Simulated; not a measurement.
Input:

Input:
```yaml
crystal:
  periodic: [false, false, false]
  atoms:
    - {symbol: Zr, position_ang: [-0.00000000, -0.00000000, -0.34298148]}
    - {symbol: F, position_ang: [0.00000000, 0.00000000, 1.52436215]}
basis:
  gaussian:
    orbitals: def2-SVPD
total_charge: 1
magnetization: {spin_polarized: true, initial_magnetization: 2}
correlation: {method: ccsd_t, electrons: outside_noble_gas}
```

**Question.** Which total energy does the run end on?

**Answer.** -145.91658 Eh (CCSD(T)/def2-SVPD). The basis has 57 functions.

This state (charge 1, triplet) is run at the relaxed geometry of the species with charge 0 and multiplicity 2.
